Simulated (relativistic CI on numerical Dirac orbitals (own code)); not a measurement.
**Energy levels of Ds39+**

Computed by Dirac-Coulomb-Breit CI, orbitals from a KLI potential per configuration, model QED, unscaled Slater integrals (own radial code, finite nucleus).

Configuration list (outside the closed core [Kr] 4d10 4f14): 5s2 5p6 5d3, 5s2 5p6 5d2 5f, 5s2 5p5 5d4, 5s2 5p6 5d2 5g, 5s2 5p6 5d2 6s, 5s 5p6 5d4, 5s2 5p6 5d 5f 6s, 5s2 5p6 5d2 6p, 5s 5p6 5d3 5f, 5s2 5p6 5d 5f 5g, 5s2 5p6 5d 5f2, 5s2 5p6 5f3, 5s2 5p6 5f2 5g, 5s2 5p6 5f2 6s, 5s2 5p6 5f2 6p, 5s2 5p6 5d 5g2, 5s2 5p6 5f 5g2, 5s2 5p6 5g3, 5s2 5p6 5g2 6s, 5s2 5p6 5g2 6p, 5s2 5p6 5d 6s2, 5s2 5p6 5f 6s2, 5s2 5p6 5g 6s2, 5s2 5p6 6s2 6p, 5p6 5d5, 5p5 5d6, 5s2 5p6 5d 5f 6p, 5s2 5p6 5f 5g 6p, 5s2 5p6 5f 6s 6p, 5s2 5p6 5f 6p2. Double excitations out of closed p, d and f shells are left out; levels of such configurations are missing from the list, as are those of other unlisted configurations, and high levels can miss mixing partners. These lack a partner that the ground configuration has and come out too high: 5s 5p6 5d3 5f.

The lowest level is 5s2 5p6 5d3 2D_3/2, with 42 % of that term; Hund's rules for 5s2 5p6 5d3 give 4F with J = 3/2, of which the calculation keeps J, while another term leads.

| No. | Configuration | Term | J | E (cm⁻¹) | % | Landé g | jj configuration (%) |
| --- | --- | --- | --- | --- | --- | --- | --- |
| 1 | 5s2 5p6 5d3 | 2D | 3/2 | 0 | 42 | 0.753 | 5d3/2^3 (99) |
| 2 | 5s2 5p6 5d3 | 4F | 5/2 | 268719 | 79 | 1.063 | 5d3/2^2 5d5/2 (99) |
| 3 | 5s2 5p6 5d3 | 4P | 3/2 | 282056 | 38 | 1.162 | 5d3/2^2 5d5/2 (99) |
| 4 | 5s2 5p6 5d3 | 4P | 1/2 | 296405 | 56 | 1.787 | 5d3/2^2 5d5/2 (100) |
| 5 | 5s2 5p6 5d3 | 2G | 7/2 | 298274 | 50 | 1.037 | 5d3/2^2 5d5/2 (99) |
| 6 | 5s2 5p6 5d3 | 2H | 9/2 | 298767 | 49 | 1.031 | 5d3/2^2 5d5/2 (100) |
| 7 | 5s2 5p6 5d3 | 2D | 5/2 | 358549 | 50 | 1.215 | 5d3/2^2 5d5/2 (98) |
| 8 | 5s2 5p6 5d3 | 4F | 7/2 | 560378 | 71 | 1.139 | 5d3/2 5d5/2^2 (99) |
| 9 | 5s2 5p6 5d3 | 4F | 9/2 | 575724 | 48 | 1.134 | 5d3/2 5d5/2^2 (99) |
| 10 | 5s2 5p6 5d3 | 4P | 3/2 | 583052 | 40 | 1.102 | 5d3/2 5d5/2^2 (100) |
| 11 | 5s2 5p6 5d3 | 2P | 1/2 | 590985 | 56 | 1.542 | 5d3/2 5d5/2^2 (100) |
| 12 | 5s2 5p6 5d3 | 4P | 5/2 | 592985 | 47 | 1.331 | 5d3/2 5d5/2^2 (98) |
| 13 | 5s2 5p6 5d3 | 2H | 11/2 | 602171 | 100 | 1.087 | 5d3/2 5d5/2^2 (100) |
| 14 | 5s2 5p6 5d3 | 2F | 5/2 | 619729 | 44 | 1.080 | 5d3/2 5d5/2^2 (99) |
| 15 | 5s2 5p6 5d3 | 2F | 7/2 | 620699 | 75 | 1.082 | 5d3/2 5d5/2^2 (99) |
| 16 | 5s2 5p6 5d3 | 2D | 3/2 | 670270 | 83 | 0.861 | 5d3/2 5d5/2^2 (99) |
| 17 | 5s2 5p6 5d3 | 2G | 9/2 | 866049 | 48 | 1.176 | 5d5/2^3 (99) |
| 18 | 5s2 5p6 5d3 | 2P | 3/2 | 896392 | 45 | 1.168 | 5d5/2^3 (99) |
| 19 | 5s2 5p6 5d3 | 2D | 5/2 | 922081 | 57 | 1.177 | 5d5/2^3 (99) |
| 20 | 5p5 5d4(3P) | 4P° | 3/2 | 1286245 | 20 | 1.418 | 5p3/2^3 5d3/2^4 (97) |
| 21 | 5p5 5d4(3P) | 4D° | 5/2 | 1529700 | 27 | 1.482 | 5p3/2^3 5d3/2^3 5d5/2 (97) |
| 22 | 5p5 5d4(5D) | 4P° | 1/2 | 1556085 | 27 | 1.719 | 5p3/2^3 5d3/2^3 5d5/2 (98) |
| 23 | 5p5 5d4(3P) | 4D° | 7/2 | 1558995 | 24 | 1.253 | 5p3/2^3 5d3/2^3 5d5/2 (96) |
| 24 | 5p5 5d4(3P) | 2D° | 3/2 | 1561004 | 26 | 1.293 | 5p3/2^3 5d3/2^3 5d5/2 (97) |
| 25 | 5p5 5d4(3F) | 4F° | 9/2 | 1561050 | 28 | 1.199 | 5p3/2^3 5d3/2^3 5d5/2 (97) |
| 26 | 5p5 5d4(3F) | 4G° | 11/2 | 1579170 | 31 | 1.149 | 5p3/2^3 5d3/2^3 5d5/2 (98) |
| 27 | 5p5 5d4(1G) | 2G° | 7/2 | 1582951 | 22 | 1.087 | 5p3/2^3 5d3/2^3 5d5/2 (96) |
| 28 | 5p5 5d4(3G) | 4F° | 5/2 | 1597680 | 23 | 1.048 | 5p3/2^3 5d3/2^3 5d5/2 (97) |
| 29 | 5p5 5d4(3F) | 4D° | 3/2 | 1608528 | 22 | 1.400 | 5p3/2^3 5d3/2^3 5d5/2 (94) |
| 30 | 5p5 5d4(3F) | 4D° | 5/2 | 1618610 | 24 | 1.245 | 5p3/2^3 5d3/2^3 5d5/2 (96) |

Energies count from the lowest computed level; ° marks odd parity. Percentages are summed over parent terms; the parents shown are those of the largest component, closed shells are left out there. Filled j subshells are mostly left out of the jj labels.

The mean weight of the leading LS term, summed over parents, in these 30 levels is 45 %, and that of the leading jj configuration (from the same eigenvectors) 98 %, so jj coupling describes them better and the LS labels are nominal.

At this charge energies of transitions that change n are usually good to better than 1 %, and those within a shell (Δn = 0) to a few per cent. Terms inside the open d or f shell come out 10 to 20 % too wide with unscaled integrals.

LS names give the leading component of a level, which can be under half, so a name can repeat, a term be missing and a line seem to break the LS rules.

The run behind this took 4.9 s (wall time) on one thread of Arm Neoverse N1. The host was shared, so the time is rough.
